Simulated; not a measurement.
The numbers below are computed, except where a source is named.
Species: the seaborgium ion Sg2+. Configuration: [Rn] 5f14 6d3 7s1 (the NIST ground configuration).

Level of theory: Dirac Kohn-Sham, PBEsol, spin-unpolarised, spherical densities, finite nucleus; open shells fill j = l - 1/2 first; Fermi nuclear charge, rms radius 5.97 fm (estimated from 0.836 A^(1/3) + 0.57 fm) (a radial shooting solver on a logarithmic mesh with Libxc functionals).

Energy parts (eV):
| part | energy |
|---|---|
| total | -1108468.19 |
| kinetic | 1494850.40 |
| electron-nucleus | -2987588.52 |
| Hartree | 401112.69 |
| exchange-correlation | -16842.76 |

Orbitals (lengths in bohr, moments of r in powers of bohr; <r^-3> diverges for s and p1/2; r(max) is where P^2 peaks):
orbital  occ.  eigenvalue (eV)    r(max)  <r^-3>      <r^2>  small-component weight
1s1/2       2        -165083.2  0.006084       -  0.0001706                1.79e-01
2s1/2       2        -32679.22   0.03846       -   0.002447                4.35e-02
2p1/2       2        -31751.29   0.02596       -   0.001614                4.40e-02
2p3/2       4        -23784.72   0.03693   59880   0.002764                3.45e-02
3s1/2       2        -8622.880    0.1098       -    0.01602                1.52e-02
3p1/2       2        -8178.390    0.1004       -    0.01410                1.53e-02
3p3/2       4        -6276.820    0.1218   15840    0.02008                1.25e-02
3d3/2       4        -5578.905   0.09254    2859    0.01479                1.24e-02
3d5/2       6        -5232.119   0.09793    1995    0.01634                1.17e-02
4s1/2       2        -2389.810    0.2432       -    0.07241                5.83e-03
4p1/2       2        -2177.101    0.2377       -    0.07075                5.74e-03
4p3/2       4        -1647.546    0.2775    4514    0.09549                4.66e-03
4d3/2       4        -1314.104    0.2636   788.3    0.09167                4.44e-03
4d5/2       6        -1223.826    0.2742   531.7    0.09893                4.20e-03
4f5/2       6        -784.6857    0.2262   141.7    0.08679                3.85e-03
4f7/2       8        -758.7776    0.2307   129.7    0.09004                3.76e-03
5s1/2       2        -592.1471    0.4888       -     0.2873                2.12e-03
5p1/2       2        -500.4435    0.4956       -     0.3016                2.01e-03
5p3/2       4        -355.7769    0.5726    1224     0.4068                1.58e-03
5d3/2       4        -221.8928    0.5984   188.0     0.4751                1.35e-03
5d5/2       6        -200.8764    0.6215   123.9     0.5157                1.26e-03
5f5/2       6         -48.6275    0.6979   21.17     0.8619                8.01e-04
5f7/2       8         -44.9236    0.7125   18.85     0.9130                7.64e-04
6s1/2       2        -107.2563     1.001       -      1.311                5.54e-04
6p1/2       2         -77.5202     1.067       -      1.566                4.64e-04
6p3/2       4         -52.3185     1.276   196.9      2.318                3.13e-04
6d3/2       3         -20.8272     1.637   15.98      4.621                1.53e-04
6d5/2       0         -19.1134     1.737   9.867      5.213                1.34e-04
7s1/2       1         -21.5088     2.396       -      7.970                9.03e-05
7p1/2       0         -15.3793     2.784       -      11.08                6.47e-05
7p3/2       0         -12.3442     3.348   25.31      15.62                4.80e-05

The highest occupied level is 6d3/2 at -20.827 eV. Summed over all electrons, <r^2> = 60.32 bohr^2, which gives a Langevin (diamagnetic) susceptibility term of -47.8 x 10^-6 cm^3/mol. The electron density at the nucleus is 2.049e+07 e/bohr^3. For comparison, the ionisation energy in NIST's Atomic Spectra Database is 25.8 eV (semi-empirical). In exact Kohn-Sham theory the highest level is minus the ionisation energy, but local and semilocal functionals leave it too shallow, through self-interaction and a potential that decays too fast; potentials with the right tail come closer.

Beside tabulated values, note that spin-unpolarised runs miss the spin-polarisation part of the exchange energy of open shells.

Timing: the run behind this took 0.34 s (wall time) on one thread (processor not recorded).
